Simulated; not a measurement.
Values are calculated unless marked as measured or tabulated.
Kinetic energies: the exact non-interacting value of the Kohn-Sham orbitals and orbital-free approximations, as 100 (|E| - |E exact|)/|E exact|, negative where the magnitude is too small. Species: Xe3+ [Kr] 4d10 5s2 5p3; B+ [He] 2s2; K [Ar] 4s1; In3+ [Kr] 4d10; Fr [Rn] 7s1. Code: a radial shooting solver on a logarithmic mesh with Libxc functionals. Model: non-relativistic Kohn-Sham, PBE, spin-polarised, spherical densities, point nucleus. Every spin shell is full or empty, so the densities are truly spherical. Functionals are evaluated on that one density, not self-consistently.

functional          Xe3+       B+        K     In3+       Fr
exact (hartree)  7229.39  24.2139  599.071  5737.96  22474.8
Thomas-Fermi       -5.19   -10.35    -6.99    -5.32    -4.48
von Weizsacker    -59.45    -8.20   -42.49   -58.15   -65.59
TF + vW           +35.36   +81.45   +50.53   +36.53   +29.93
TF + vW/5          +2.92    +8.01    +4.52    +3.05    +2.41
LC94               +0.05    -0.16    +0.13    +0.08    +0.04
APBEK              +0.10    -0.14    +0.25    +0.13    +0.06
Thakkar            -0.61    +0.06    -0.14    -0.56    -0.79
Pearson            -0.91    -4.38    -1.40    -0.92    -0.80
LKT               +18.63   +52.83   +28.51   +19.36   +15.43
DePristo-Kress     -0.12    -1.60    +0.06    -0.08    -0.18

Time and hardware: 5 timed runs behind this needed 0.08 to 0.29 s of wall time each (median 0.18 s), on one thread (processor not recorded).
